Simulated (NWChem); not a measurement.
```json
[
 {"": "A", "SMILES": "[F][GaH][NH2]", "formula": "GaNH3F", "geometry optimised at": "B3LYP/6-31G* (spherical d)"},
 {"": "B", "SMILES": "C[S][Mg][SiH3]", "formula": "CH6MgSSi", "geometry optimised at": "PBE0/def2-SVP"},
 {"": "C", "SMILES": "[OH][Sn]([OH])([Cl])[Cl]", "formula": "SnH2O2Cl2", "geometry optimised at": "PBE-D3(BJ)/def2-SVP"},
 {"": "D", "SMILES": "C[O][Cd][Cl]", "formula": "CH3CdClO", "geometry optimised at": "PBE-D3(BJ)/def2-SVP"}
]
```

**Question.** Rank by dipole moment, lowest first, as NWChem gives it at r2SCAN0/def2-SVP; def2 core potentials past Kr. Flexible species stand in one conformer each, which need not be the lowest.

**Answer.** B (1.39 D), D (1.68 D), C (2.16 D), A (2.83 D)
